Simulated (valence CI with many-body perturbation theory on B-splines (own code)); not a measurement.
## Level structure of Lv¹¹⁰⁺

Computed by configuration interaction combined with many-body perturbation theory (CI+MBPT): four valence electrons over a frozen Dirac-Fock core [He], radial functions for each j: 11 s, 11 p, 10 d, 8 f, 5 g, 2 h, with the one-electron correlation potential Σ1 (screened to all orders), the two-electron term Σ2, the three-electron term Σ3, Breit, model QED; selected single and double excitations, second order for the rest, scaled by the run's own slope (own B-spline code, finite nucleus).

No measured spectrum was set against this ion. As an estimate, large intervals hold to a few tenths of a per cent, small ones and those within an open d or f shell to about a per cent. Among the levels kept, up to 1700 cm⁻¹ of a level comes from second order outside the variational space, and about a tenth of that is noise between levels of different J, which matters for small intervals. The start configuration was taken from a lighter ion of the sequence.

Levels 46 to 51 of 51, with energies above the lowest level, (2s^2 2p1/2^2) J=0. "Leading %" is the weight of the configuration and term that name the level; weights of strongly mixed levels are sums over their largest components and can fall short, so below about 35 % the name and the second component can differ from the true leading terms, or belong to a minority configuration. In the jj column 3d3/2^4 stands for four electrons in 3d with j = 3/2.

```json
{"No.": "46", "Configuration": "2s 2p2 4p", "Term": "3P°", "J": "0", "E (eV)": "45876", "Leading %": "55", "g": "", "Second component": "38 % 2s 2p2 4p 5D°", "Leading jj": "2s 2p1/2^2 4p1/2 (100 %)"}
{"No.": "47", "Configuration": "2s 2p2 4p", "Term": "3P°", "J": "1", "E (eV)": "45878", "Leading %": "33", "g": "1.248", "Second component": "19 % 2s 2p2 4p 5D°", "Leading jj": "2s 2p1/2^2 4p1/2 (100 %)"}
{"No.": "48", "Configuration": "2s2 2p 4p", "Term": "3P", "J": "1", "E (eV)": "47101", "Leading %": "50", "g": "1.512", "Second component": "30 % 2s2 2p 4p 3S", "Leading jj": "2s^2 2p1/2 4p3/2 (100 %)"}
{"No.": "49", "Configuration": "2s2 2p 4p", "Term": "3D", "J": "2", "E (eV)": "47103", "Leading %": "50", "g": "1.110", "Second component": "33 % 2s2 2p 4p 1D", "Leading jj": "2s^2 2p1/2 4p3/2 (100 %)"}
{"No.": "50", "Configuration": "2s2 2p 4d", "Term": "3F°", "J": "2", "E (eV)": "47146", "Leading %": "75", "g": "0.709", "Second component": "20 % 2s2 2p 4d 1D°", "Leading jj": "2s^2 2p1/2 4d3/2 (100 %)"}
{"No.": "51", "Configuration": "2s2 2p 4d", "Term": "3D°", "J": "1", "E (eV)": "47156", "Leading %": "50", "g": "0.843", "Second component": "33 % 2s2 2p 4d 1P°", "Leading jj": "2s^2 2p1/2 4d3/2 (100 %)"}
```

Time and hardware: the calculation behind this needed 72 s (wall time) on one thread of Intel Xeon 6975P-C (Granite Rapids). The host was shared with other jobs.
